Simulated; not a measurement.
The same path of C4H10OSi (16 atoms, charge 0, multiplicity 1) was run twice with different band settings. Lost on the way: C3–H10. Made: C2–H10.

These are results of RKS r2SCANh-D4/STO-3G, not measurements.

Relaxed end points:

```xyz
16
Properties=species:S:1:pos:R:3
C -1.292 -0.925 -1.005
C -0.001 -0.632 -0.251
C 0.508 -1.527 0.617
O 1.694 -1.248 1.335
C 0.684 0.707 -0.498
Si -0.100 2.128 0.461
H -1.687 -1.912 -0.739
H -1.123 -0.902 -2.092
H -2.062 -0.172 -0.781
H 0.017 -2.494 0.802
H 1.862 -2.118 1.836
H 1.738 0.619 -0.205
H 0.657 0.938 -1.572
H -1.485 2.280 0.089
H -0.025 1.873 1.877
H 0.591 3.361 0.170
```

```xyz
16
Properties=species:S:1:pos:R:3
C -1.232 -0.941 -0.681
C -0.115 -0.722 0.383
C 0.703 -2.080 0.442
O 1.973 -1.708 0.095
C 0.693 0.585 0.131
Si -0.326 2.162 0.227
H -1.738 -1.898 -0.505
H -0.803 -0.955 -1.691
H -1.977 -0.138 -0.635
H -0.617 -0.658 1.367
H 2.514 -2.576 0.118
H 1.502 0.637 0.871
H 1.178 0.516 -0.850
H -1.168 2.309 -0.934
H -1.160 2.139 1.403
H 0.549 3.306 0.301
```

Common settings: movable images 7; climbing image yes; optimiser quadratic models (default); start path through a guess of the saddle point; force threshold 0.05 eV/Å; end points relaxed.

| run | spring | iteration limit |
| --- | --- | --- |
| 1 | 5.0 eV/Å² | 40 |
| 2 | 50.0 eV/Å² | 38 |

Q: What does each run give, and how far can it be trusted?

A: Run 1: converged after 16 iterations, highest image 3.504 eV above the first end. Neighbouring images differ by up to 1.5 eV, so the band resolves the path poorly. A vibrational analysis at the climbing image gives one clearly imaginary mode, 1646i cm⁻¹: a first-order saddle point.
Run 2: converged after 18 iterations, highest image 3.504 eV above the first end. Neighbouring images differ by up to 2.1 eV, so the band resolves the path poorly. Another band between the same ends (7 images) ends at a top of the same energy, where a vibrational analysis finds 1 clearly imaginary mode.
The orbitals stay closed-shell, which can raise the energy where a bond breaks towards radicals; this wasn't checked here. Limits of this set-up: minimal basis.

Wall time of the runs: r2SCANh-D4/STO-3G relaxation (2 runs, 16 atoms), 39 s to 1.9 min each; r2SCANh-D4/STO-3G vibrational analysis, 4.5 min; r2SCANh-D4/STO-3G path search (2 runs, 16 atoms), 7.6 to 8.6 min each. They ran on one thread of Intel Xeon Platinum 8488C (Sapphire Rapids). Launch command: `dft run input.yaml --threads 1 --pin off --max-ram 2048MiB --backend cpu --events-out ev --progress --plain --runs-dir out`. Each time covers all that its run computed. The hosts were shared, and the program was a development build.
